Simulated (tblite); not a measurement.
Species: C5H4F3OP.
SMILES with atom numbers: `[CH3:1][c:2]1[o:3][cH:4][p:5][c:6]1[C:7]([F:8])([F:9])[F:10]` (hydrogens: H11, H12, H13 on C1; H14 on C4)

Structure used (GFN2-xTB), in Å, numbered top down from 1:
```xyz
14
C5H4F3OP angstrom
C      0.1591    1.7887    0.0968
C      0.5514    0.3548    0.0538
O      1.8499    0.0710    0.0957
C      2.0835   -1.2471    0.0313
P      0.7101   -2.2555   -0.0848
C     -0.2427   -0.7571   -0.0436
C     -1.7213   -0.7293   -0.1149
F     -2.2917   -0.1340    0.9539
F     -2.1836   -0.0569   -1.1890
F     -2.2399   -1.9616   -0.1839
H     -0.8511    1.9008    0.4784
H      0.1995    2.2147   -0.9058
H      0.8540    2.3361    0.7293
H      3.1221   -1.5249    0.0607
```

Level: GFN2-xTB in tblite, geometry and Hessian alike; calculated harmonic values, unscaled, isolated species. Errors from tens to a few hundred cm⁻¹ against measured bands are possible. The optimisation stopped once no atom felt more than 0.01 eV/Å.

Lowest wavenumbers of the output (negative numbers stand for imaginary wavenumbers):
```
mode    cm-1
  1     -44.7
  2      35.8
  3     124.2
  4     130.2
  5     194.6
  6     266.6
  7     320.1
  8     351.7
  9     396.3
 10     441.5
```

Is this structure a minimum?

Not by this Hessian. 1 mode is imaginary beyond 20i (45i cm⁻¹), so at this level the point lies at or near a first-order saddle. The curvature is small, so loose convergence or finite differences may be the whole cause.

Which atoms move in the imaginary mode?

45i: H12 (methyl hydrogen) 37 %, H13 (methyl hydrogen) 30 %, H11 (methyl hydrogen) 30 %. These are shares of the mass-weighted motion.

What is the remedy?

Step along that mode in both directions, optimise again with tighter thresholds and repeat the frequencies. The zero-point energy of this point (52.4 kcal/mol) counts the 35 real modes alone, and thermal corrections from it aren't those of a minimum.
